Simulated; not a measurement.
The numbers below are computed, except where a source is named.
Rf4+, 100 electrons, occupied as [Rn] 5f14 (the NIST ground configuration). Level of theory: non-relativistic Kohn-Sham, LDA (Slater exchange, Perdew-Wang correlation), spin-polarised, spherical densities, point nucleus; relativity is left out, which matters for an element this heavy (a radial shooting solver on a logarithmic mesh with Libxc functionals).

Radial electron density D(r) = 4 pi r^2 rho(r):

| r (bohr) | D(r) (e/bohr) |
|---|---|
| 0.0005572 | 2.829 |
| 0.0006486 | 3.762 |
| 0.0007491 | 4.914 |
| 0.0008651 | 6.398 |
| 0.0009991 | 8.298 |
| 0.001163 | 10.87 |
| 0.001343 | 13.96 |
| 0.001551 | 17.84 |
| 0.001792 | 22.63 |
| 0.002086 | 28.86 |
| 0.002409 | 35.99 |
| 0.002782 | 44.44 |
| 0.003239 | 54.79 |
| 0.00374 | 65.89 |
| 0.004319 | 77.99 |
| 0.004988 | 90.68 |
| 0.005807 | 104.0 |
| 0.006707 | 115.6 |
| 0.007746 | 125.3 |
| 0.008945 | 132.1 |
| 0.01041 | 135.5 |
| 0.01203 | 135.1 |
| 0.01389 | 132.2 |
| 0.01604 | 128.5 |
| 0.01867 | 127.0 |
| 0.02157 | 130.6 |
| 0.02491 | 141.0 |
| 0.029 | 158.3 |
| 0.03349 | 177.0 |
| 0.03867 | 192.0 |
| 0.04466 | 197.9 |
| 0.05199 | 192.7 |
| 0.06005 | 181.5 |
| 0.06935 | 173.4 |
| 0.08009 | 175.8 |
| 0.09324 | 188.2 |
| 0.1077 | 197.9 |
| 0.1244 | 192.6 |
| 0.1448 | 169.9 |
| 0.1672 | 147.4 |
| 0.1931 | 140.5 |
| 0.223 | 148.9 |
| 0.2596 | 153.4 |
| 0.2998 | 135.1 |
| 0.3462 | 99.43 |
| 0.3999 | 67.99 |
| 0.4655 | 56.09 |
| 0.5376 | 59.41 |
| 0.6209 | 61.19 |
| 0.717 | 53.65 |
| 0.8347 | 39.71 |
| 0.964 | 27.87 |
| 1.113 | 19.99 |
| 1.296 | 14.60 |
| 1.497 | 10.43 |
| 1.729 | 6.644 |
| 1.996 | 3.588 |
| 2.324 | 1.508 |
| 2.684 | 0.5242 |
| 3.1 | 0.1403 |
| 3.58 | 0.02790 |
| 4.168 | 0.003518 |
| 4.813 | 0.0003329 |

D(r) has 5 maxima, at r = 0.0110, 0.0450, 0.111, 0.249, 0.597 bohr, and minima at 0.0182, 0.0722, 0.189, 0.473 bohr, inside which lie 1.88, 11.34, 31.47, 62.10 electrons.

Time and hardware: the calculation behind this took 0.5 s of wall time on one thread (processor not recorded).
